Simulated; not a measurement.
Results of a calculation; reference values are marked as such.
The silver ion Ag+, configuration [Ar] 3d10 4s1.75 4p6 4d10 5s0.25 (fractional occupations, a model configuration).

Code: a radial shooting solver on a logarithmic mesh with Libxc functionals. Model: scalar-relativistic Kohn-Sham, PBE, spin-polarised, spherical densities, finite nucleus; open shells are filled with parallel spins first (spin-orbit coupling, left out, can overturn this in heavy ions); Fermi nuclear charge, rms radius 4.5454 fm.

Energy parts (hartree):
| part | energy |
|---|---|
| total | -5314.79145 |
| kinetic | 5521.21522 |
| electron-nucleus | -12830.48693 |
| Hartree | 2143.28629 |
| exchange-correlation | -148.80604 |

Orbitals (lengths in bohr, moments of r in powers of bohr; <r^-3> diverges for s and p1/2; r(90%) holds 90 % of the orbital's charge):
orbital,occ.,eigenvalue (hartree),<r^-3>,r(90%),<r^4>,<1/r>
1s up,1,-931.2180,-,0.0558,4.451e-06,49.43
1s down,1,-931.2150,-,0.0558,4.451e-06,49.43
2s up,1,-137.4261,-,0.208,0.0007915,11.23
2s down,1,-137.4239,-,0.208,0.0007915,11.23
2p up,3,-123.3092,3778,0.192,0.0005675,10.85
2p down,3,-123.3069,3778,0.192,0.0005675,10.85
3s up,1,-25.49941,-,0.543,0.03699,3.944
3s down,1,-25.49626,-,0.543,0.03697,3.944
3p up,3,-20.86182,675.1,0.553,0.03959,3.757
3p down,3,-20.85853,675.2,0.553,0.03957,3.757
3d up,5,-13.54748,92.22,0.547,0.03801,3.530
3d down,5,-13.54413,92.23,0.547,0.03798,3.531
4s up,1,-3.85786,-,1.32,1.333,1.514
4s down,0.75,-3.84556,-,1.32,1.336,1.514
4p up,3,-2.51441,111.6,1.48,2.073,1.360
4p down,3,-2.50325,111.4,1.48,2.079,1.359
4d up,5,-0.62030,8.809,2.19,10.76,0.9936
4d down,5,-0.61128,8.780,2.19,10.77,0.9924
5s up,0.25,-0.43344,-,4.16,127.1,0.4558
5s down,0,-0.42428,-,4.14,125.1,0.4568

The highest occupied level is 5s up at -11.795 eV. The spin density at the nucleus is 71.64 e/bohr^3 (1s 0.30, 2s 0.10, 3s 0.02, 4s 65.57, 5s 5.65). Spin moment in Bohr magnetons: 0.5.

Timing: the run behind this needed 0.22 s (wall time) on one thread (processor not recorded).
